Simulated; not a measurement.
**Energy profile**

The step: C₂H₇N (CNC) + AlH₃ → C₂H₈AlN ([CH3][N]([CH3])[AlH2]) + H₂; bonds formed: H2–H5; dative contacts that become bonds: Al1–N6; bonds broken: Al1–H2, H5–N6 (atoms numbered as in the saddle structure below).

Al1  (-0.276, -1.701, 0.323)
H2  (-1.985, -1.064, 0.100)
H3  (-0.004, -2.664, -0.907)
H4  (-0.158, -2.115, 1.848)
H5  (-1.359, -0.330, -0.017)
N6  (0.022, 0.136, -0.029)
C7  (0.318, 1.062, 1.041)
C8  (0.472, 0.591, -1.325)
H9  (1.399, 1.170, 1.204)
H10  (-0.085, 2.059, 0.827)
H11  (-0.123, 0.713, 1.978)
H12  (0.148, -0.103, -2.104)
H13  (1.568, 0.663, -1.378)
H14  (0.063, 1.583, -1.561)
(Å)

Electronic energies by CCSD(T) at an estimated basis limit (MP2 extrapolated from triple and quadruple zeta, plus CCSD(T) − MP2 in triple zeta), on PBE0-D4/def2-TZVP structures; C2H10AlN, singlet; no counterpoise correction. Basis: def2-TZVPP and def2-QZVPP; cores frozen in the correlated methods. Extrapolation: Hartree–Fock as exp(−7.88 √X), correlation as X^−2.97.

Q: Give the profile in kcal/mol, counted from the separated reactants. (An estimate is asked for; the value comes from the calculation.)

A: The calculation gives:
| point | kcal/mol |
| --- | --- |
| separated: AlH3 (Al1, H2, H3, H4; singlet) + C2H7N (linked as [CH3][NH][CH3]; H5, N6, C7, C8, H9, H10, H11, H12, H13, H14; singlet) | 0.00 |
| start structure | -35.25 |
| saddle | 0.29 |
| end structure | -20.47 |
| separated: C2H8AlN (linked as [CH3][N]([CH3])[AlH2]; Al1, H3, H4, N6, C7, C8, H9, H10, H11, H12, H13, H14; singlet) + H2 (H2, H5; singlet) | -19.84 |

No T1 diagnostic of these runs exceeds 0.013.

The step is the kind of exchange with an N–H group that builds nitride films in atomic layer and chemical vapour deposition.

For scale, one of the runs: CCSD(T)/def2-TZVPP, 275 basis functions, launched by `dft run in.yaml --threads 4 --pin off --events-out ev --progress --plain --max-ram 9574MiB`. The run took 86 s on 4 CPU threads of an Intel Xeon Platinum 8488C (shared host), with 7.4 GiB of host memory at its peak.
